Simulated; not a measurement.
Reactions of CH4ClISi (`Cl[SiH2]CI`).

Computed with an electronic-structure code on PBE0-D4/def2-TZVP structures; ΔE is electronic, products minus reactants. CCSD(T)/CBS is the MP2 limit (def2-TZVPP, def2-QZVPP) plus CCSD(T) − MP2 in def2-TZVPP, frozen cores. This one scheme is used for every species, atoms too. Functionals use def2-TZVPP. Open shells (•) are unrestricted, without spin–orbit coupling. Spin–orbit coupling would lower the free atoms: a little for C, Cl, Si; strongly for I. Elements past krypton have def2 core potentials. Bonds to Ge, I are less sure, by a few kJ/mol each and by 10 to 20 or more in all where they break to atoms, as the def2 sets lack core-valence functions. Scalar relativity is left out up to krypton. Each species was taken in one conformer, which may not be the lowest.

| reaction | PBE-D4 (kJ/mol) | CCSD(T)/CBS(def2) (kJ/mol) |
| --- | --- | --- |
| `Cl[SiH2]CI` + `O[SiH2]O` → `O[SiH](O)C[SiH2]Cl` + HI | -77 | -70 |
| `Cl[SiH2]CI` + `O[SiH2]F` → `F[SiH2]OCI` + `[SiH3]Cl` | 84 | 97 |
| `Cl[SiH2]CI` + `[AlH2][NH][SiH3]` → `[SiH3][NH][AlH][SiH2]Cl` + `CI` | -16 | -1 |
| `Cl[SiH2]CI` → C• + Cl• + 4 H• + I• + Si• | 2527 | 2522 |
| `Cl[SiH2]CI` + `CC(N)=O` → `CC(=O)N[SiH2]Cl` + `CI` | -56 | -63 |
| `Cl[SiH2]CI` + `[NH2][GeH2][Cl]` → `Cl[SiH2][NH][GeH2][Cl]` + `CI` | -60 | -67 |
| `Cl[SiH2]CI` → `ClCI` + `[SiH2]` | 402 | 412 |
| `Cl[SiH2]CI` + `N=C=O` → `O=C=N[SiH2]Cl` + `CI` | -84 | -91 |
| `Cl[SiH2]CI` + H₂ → `[SiH3]Cl` + `CI` | -15 | -15 |
| `Cl[SiH2]CI` → `[CH2]` (triplet) + `Cl[SiH2]I` | 355 | 352 |

Largest T1 diagnostic: 0.018, for `N=C=O`.

Wall times of runs on species here (2 to 13 atoms): PBE-D4/def2-TZVPP single point (21 runs), 0.1 to 4.4 s each on 2 to 4 threads, plus one NVIDIA H100 GPU for 3 of the runs; PBE0-D4/def2-TZVP vibrational analysis (16 runs), 0.15 s to 4 min each on 2 to 4 threads. They ran on various AMD EPYC, Arm Neoverse and Intel Xeon processors (where recorded). Some hosts and some GPUs were shared, so the times are rough. The program was a development build.
